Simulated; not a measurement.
`B[SiH2]CN` + `NCF` → `B[SiH2]CF` + `NCN`  (formal exchange of groups at the Si–C bond)

Computed with an electronic-structure code on PBE0-D4/def2-TZVP structures; ΔE is electronic, products minus reactants. CCSD(T)/CBS adds triple-zeta CCSD(T) − MP2 to the extrapolated MP2 energy (def2 sets, frozen cores). DFT in def2-TZVPP. One conformer a species, not always the lowest.

`B[SiH2]CN`:

```xyz
12

B    -1.286   -1.997    0.204
Si    0.045   -0.563    0.662
C     0.037    0.915   -0.510
N     1.090    1.865   -0.176
H    -1.921   -2.001   -0.810
H    -1.454   -2.916    0.952
H    -0.138   -0.107    2.070
H     1.395   -1.212    0.591
H     0.065    0.536   -1.546
H    -0.934    1.410   -0.397
H     1.101    2.645   -0.821
H     2.001    1.427   -0.220
```

`NCF`:

Cartesian coordinates in Å:
```
N -0.005 -0.534 0.716
C 0.209 0.165 -0.481
F -0.714 1.201 -0.703
H 0.096 0.050 1.534
H -0.898 -1.005 0.741
H 1.195 0.633 -0.474
H 0.117 -0.511 -1.334
```

`B[SiH2]CF`:

```xyz
10

B     1.583    0.949   -0.277
Si   -0.268    0.239   -0.613
C    -0.875   -0.904    0.776
F    -2.157   -1.377    0.519
H     2.088    1.673   -1.083
H     2.223    0.688    0.699
H    -0.280   -0.512   -1.902
H    -1.210    1.388   -0.744
H    -0.210   -1.768    0.890
H    -0.894   -0.375    1.736
```

`NCN`:

Cartesian coordinates in Å:
```
N -0.436 1.256 0.176
C 0.488 0.166 -0.002
N -0.152 -1.089 -0.380
H -1.070 1.292 -0.614
H -1.001 1.118 1.005
H 1.086 0.096 0.917
H 1.179 0.427 -0.810
H 0.533 -1.762 -0.703
H -0.628 -1.504 0.412
```

| species | PBE energy (Eh) |
| --- | --- |
| `B[SiH2]CN` | -411.68482 |
| `NCF` | -194.97575 |
| `B[SiH2]CF` | -455.56391 |
| `NCN` | -151.08348 |

Task: Work out ΔE.

Result: ΔE = (-455.56391) + (-151.08348) − (-411.68482) − (-194.97575) = 0.01318 Eh = +34.6 kJ/mol. CCSD(T)/CBS gives +33.4 kJ/mol.

Largest T1 diagnostic among the species: 0.012.

At CCSD(T), def2-SVP lies +3.0 kJ/mol from the extrapolated value and def2-TZVPP +0.6 kJ/mol. Leaving LDA and LC-ωPBE aside and taking each functional with its dispersion term where it has one, the values, not all of them listed here, spread over 3.1 kJ/mol, from BLYP-D4 to r2SCAN0-D4. LDA lies +4.4 kJ/mol from PBE without D4.

Wall-clock times of runs on species here (7 to 12 atoms): BLYP-D4/def2-TZVPP single point (4 runs), 0.85 to 3.2 s each; LC-wPBE/def2-TZVPP single point (4 runs), 1.1 to 4.1 s each; PBE0-D4/def2-TZVPP single point (4 runs), 1.1 to 4.1 s each; r2SCAN0-D4/def2-TZVPP single point (4 runs), 2.2 to 7 s each; CCSD(T)/def2-TZVPP single point (4 runs), 13 s to 11 min each; PBE0-D4/def2-TZVP vibrational analysis (4 runs), 32 s to 3.7 min each. They ran on 2 threads of Arm Neoverse V1 or Arm Neoverse V2. The hosts were shared, so the times are rough. The program was a development build.
